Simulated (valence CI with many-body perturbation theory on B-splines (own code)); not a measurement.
Forbidden lines of Cm⁸⁰⁺

Calculated by configuration interaction combined with many-body perturbation theory (CI+MBPT): six valence electrons over a frozen Dirac-Fock core [Ne], a basis of 9 s, 9 p, 8 d, 6 f, 3 g, 1 h functions for each j, with the one-electron correlation potential Σ1, the two-electron term Σ2, the three-electron term Σ3, Breit, model QED; selected CI, second order for the rest, scaled by the run's own slope (own B-spline code, finite nucleus).

No measured spectrum was set against this ion. As an estimate, large intervals hold to a few tenths of a per cent, small ones and those within an open d or f shell to about a per cent. Among the levels kept, up to 1200 cm⁻¹ of a level comes from second order outside the variational space, and about a tenth of that is noise between levels of different J, which matters for small intervals.

Lines 1 to 43 of 43 in falling wavelength, among levels below 1939.5 eV, chosen from the decays that carry over 1 % of a level's rate. Wavelengths and rates use the calculated energies. Electric multipoles are in the length gauge with retardation, E1 and E2 with the static RPA response of the core. M1 uses the relativistic operator with retardation. S is in atomic units (e²a₀⁴ for E2 and M2, e²a₀⁶ for E3), for M1 in squared Bohr magnetons. Weak lines are less certain than strong ones. Lines between different terms over intervals too small for the method are left out, as are lines whose strength nearly cancels.

Levels are named by their leading jj configuration (3d3/2^4 stands for four electrons in 3d with j = 3/2), which in mixed levels can hold well under half, so a name can repeat and another be missing. Letters in brackets count levels of one name in rising energy.

```tsv
λ vac (Å)	Upper	Lower	Type	A (s⁻¹)	S (a.u.)
36370	(3s^2 3p1/2^2 3p3/2 3d3/2) J=0	(3s^2 3p1/2^2 3p3/2 3d3/2) J=1	M1	6.54e-01	1.17e+00
939.8	(3s^2 3p1/2^2 3p3/2 3d3/2) J=0	(3s^2 3p1/2^2 3p3/2 3d3/2) J=2	E2	4.01e-01	2.63e-04
444.3	(3s^2 3p1/2^2 3p3/2^2) J=0	(3s^2 3p1/2^2 3p3/2^2) J=2	E2	2.39e+01	3.70e-04
47.84	(3s^2 3p1/2^2 3p3/2 3d5/2) J=4	(3s^2 3p1/2^2 3p3/2 3d3/2) J=3	M1	1.00e+08	3.66e+00
46.36	(3s^2 3p1/2 3p3/2^2 3d5/2) J=5	(3s^2 3p1/2 3p3/2^2 3d3/2) J=4	M1	1.06e+08	4.31e+00
36.11	(3s^2 3p1/2^2 3p3/2 3d3/2) J=0	(3s^2 3p1/2^2 3p3/2^2) J=2	M2	1.13e+00	6.21e-11
10.20	(3s^2 3p1/2 3p3/2^2 3d5/2) J=4 [a]	(3s^2 3p1/2^2 3p3/2 3d5/2) J=3	M1	5.26e+09	1.86e+00
10.19	(3s^2 3p1/2 3p3/2^2 3d5/2) J=3 [a]	(3s^2 3p1/2^2 3p3/2 3d5/2) J=3	M1	2.19e+09	6.02e-01
10.06	(3s^2 3p1/2 3p3/2^2 3d5/2) J=4 [b]	(3s^2 3p1/2^2 3p3/2 3d5/2) J=3	M1	1.27e+09	4.30e-01
10.03	(3s^2 3p1/2 3p3/2^2 3d5/2) J=5	(3s^2 3p1/2^2 3p3/2 3d5/2) J=3	E2	3.63e+08	3.62e-04
9.995	(3s^2 3p1/2 3p3/2^2 3d5/2) J=3 [a]	(3s^2 3p1/2^2 3p3/2 3d5/2) J=2	M1	8.55e+09	2.22e+00
9.959	(3s^2 3p1/2 3p3/2^3) J=1	(3s^2 3p1/2^2 3p3/2^2) J=0	M1	5.70e+09	6.26e-01
9.956	(3s^2 3p1/2 3p3/2^2 3d3/2) J=2 [a]	(3s^2 3p1/2^2 3p3/2 3d3/2) J=1	M1	2.52e+09	4.61e-01
9.954	(3s^2 3p1/2 3p3/2^2 3d3/2) J=2 [a]	(3s^2 3p1/2^2 3p3/2 3d3/2) J=3	M1	2.20e+09	4.02e-01
9.942	(3s^2 3p1/2 3p3/2^2 3d5/2) J=2 [a]	(3s^2 3p1/2^2 3p3/2 3d5/2) J=1	M1	9.49e+09	1.73e+00
9.938	(3s^2 3p1/2 3p3/2^2 3d3/2) J=0	(3s^2 3p1/2^2 3p3/2 3d3/2) J=1	M1	1.72e+10	6.27e-01
9.898	(3s^2 3p1/2 3p3/2^2 3d5/2) J=4 [a]	(3s^2 3p1/2^2 3p3/2 3d5/2) J=4	M1	1.18e+10	3.82e+00
9.898	(3s^2 3p1/2 3p3/2^2 3d5/2) J=4 [a]	(3s^2 3p1/2^2 3p3/2 3d5/2) J=4	E2	2.34e+08	1.79e-04
9.894	(3s^2 3p1/2 3p3/2^2 3d5/2) J=3 [a]	(3s^2 3p1/2^2 3p3/2 3d5/2) J=4	M1	4.09e+09	1.03e+00
9.894	(3s^2 3p1/2 3p3/2^2 3d5/2) J=3 [a]	(3s^2 3p1/2^2 3p3/2 3d5/2) J=4	E2	3.62e+08	2.15e-04
9.872	(3s^2 3p1/2 3p3/2^2 3d5/2) J=3 [b]	(3s^2 3p1/2^2 3p3/2 3d5/2) J=1	E2	4.54e+08	2.66e-04
9.872	(3s^2 3p1/2 3p3/2^2 3d3/2) J=3 [a]	(3s^2 3p1/2^2 3p3/2 3d3/2) J=3	M1	1.04e+10	2.61e+00
9.865	(3s^2 3p1/2 3p3/2^2 3d5/2) J=4 [b]	(3s^2 3p1/2^2 3p3/2 3d5/2) J=2	E2	5.40e+08	4.05e-04
9.863	(3s^2 3p1/2 3p3/2^3) J=2	(3s^2 3p1/2^2 3p3/2^2) J=0	E2	3.33e+08	1.39e-04
9.854	(3s^2 3p1/2 3p3/2^2 3d3/2) J=2 [a]	(3s^2 3p1/2^2 3p3/2 3d3/2) J=2	M1	9.21e+09	1.63e+00
9.805	(3s^2 3p1/2 3p3/2^2 3d5/2) J=1 [a]	(3s^2 3p1/2^2 3p3/2 3d5/2) J=2	M1	1.18e+10	1.24e+00
9.804	(3s^2 3p1/2 3p3/2^2 3d3/2) J=4	(3s^2 3p1/2^2 3p3/2 3d3/2) J=3	M1	2.89e+09	9.10e-01
9.804	(3s^2 3p1/2 3p3/2^2 3d3/2) J=4	(3s^2 3p1/2^2 3p3/2 3d3/2) J=3	E2	8.61e+08	6.27e-04
9.767	(3s^2 3p1/2 3p3/2^2 3d5/2) J=4 [b]	(3s^2 3p1/2^2 3p3/2 3d5/2) J=4	M1	2.04e+09	6.33e-01
9.767	(3s^2 3p1/2 3p3/2^2 3d5/2) J=4 [b]	(3s^2 3p1/2^2 3p3/2 3d5/2) J=4	E2	5.19e+08	3.71e-04
9.742	(3s^2 3p1/2 3p3/2^2 3d5/2) J=3 [b]	(3s^2 3p1/2^2 3p3/2 3d5/2) J=3	M1	1.92e+08	4.60e-02
9.741	(3s^2 3p1/2 3p3/2^2 3d5/2) J=5	(3s^2 3p1/2^2 3p3/2 3d5/2) J=4	M1	2.94e+09	1.11e+00
9.741	(3s^2 3p1/2 3p3/2^2 3d5/2) J=5	(3s^2 3p1/2^2 3p3/2 3d5/2) J=4	E2	7.82e+08	6.73e-04
9.740	(3s^2 3p1/2 3p3/2^3) J=1	(3s^2 3p1/2^2 3p3/2^2) J=2	M1	1.50e+10	1.54e+00
9.740	(3s^2 3p1/2 3p3/2^3) J=1	(3s^2 3p1/2^2 3p3/2^2) J=2	E2	8.90e+08	2.09e-04
9.708	(3s^2 3p1/2 3p3/2^2 3d3/2) J=4	(3s^2 3p1/2^2 3p3/2 3d3/2) J=2	E2	3.80e+08	2.63e-04
9.649	(3s^2 3p1/2 3p3/2^3) J=2	(3s^2 3p1/2^2 3p3/2^2) J=2	M1	9.04e+09	1.51e+00
9.649	(3s^2 3p1/2 3p3/2^3) J=2	(3s^2 3p1/2^2 3p3/2^2) J=2	E2	1.27e+09	4.76e-04
9.628	(3s^2 3p1/2 3p3/2^2 3d5/2) J=2 [a]	(3s^2 3p1/2^2 3p3/2 3d5/2) J=2	M1	2.06e+09	3.41e-01
9.562	(3s^2 3p1/2 3p3/2^2 3d5/2) J=3 [b]	(3s^2 3p1/2^2 3p3/2 3d5/2) J=2	M1	5.72e+08	1.30e-01
9.562	(3s^2 3p1/2 3p3/2^2 3d5/2) J=3 [b]	(3s^2 3p1/2^2 3p3/2 3d5/2) J=2	E2	1.43e+08	7.15e-05
9.470	(3s^2 3p1/2 3p3/2^2 3d5/2) J=3 [b]	(3s^2 3p1/2^2 3p3/2 3d5/2) J=4	M1	7.75e+09	1.71e+00
9.470	(3s^2 3p1/2 3p3/2^2 3d5/2) J=3 [b]	(3s^2 3p1/2^2 3p3/2 3d5/2) J=4	E2	3.22e+08	1.53e-04
```

Cost: the run behind this took 6.9 min of wall time on one thread of Intel Xeon at 2.3 GHz. The host was shared with other jobs, which can slow a run.
